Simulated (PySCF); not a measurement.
Method: ωB97X-D3(BJ)/def2-TZVP // B3LYP-D3(BJ)/def2-TZVP in PySCF. Gas-phase values, no solvent. One relaxed conformer stands for a flexible species; it need not be the lowest. Delta-SCF ions had no search for a lower state. Excitations are Tamm–Dancoff values on a coarser integration grid. The basis has no diffuse functions, so Rydberg states are missing or too high.

Reference species (SMILES): `OC[SiH2]O` (neutral, multiplicity 1).

vertical ionisation energy (Delta-SCF): 10.04 eV
S1 oscillator strength: 0.003
T1 excitation (TDA): 6.34 eV

Changed species: `C[SiH](O)O` (O–Si–O–H torsion 118°, O–Si–O–H torsion -51°).

Give the shifts of the vertical ionisation energy (Delta-SCF), S1 oscillator strength and T1 excitation (TDA).

the vertical ionisation energy (Delta-SCF) goes up by 0.93 eV, to 10.97 eV; the S1 oscillator strength stays essentially unchanged; the T1 excitation (TDA) rises by 1.49 eV, to 7.83 eV.
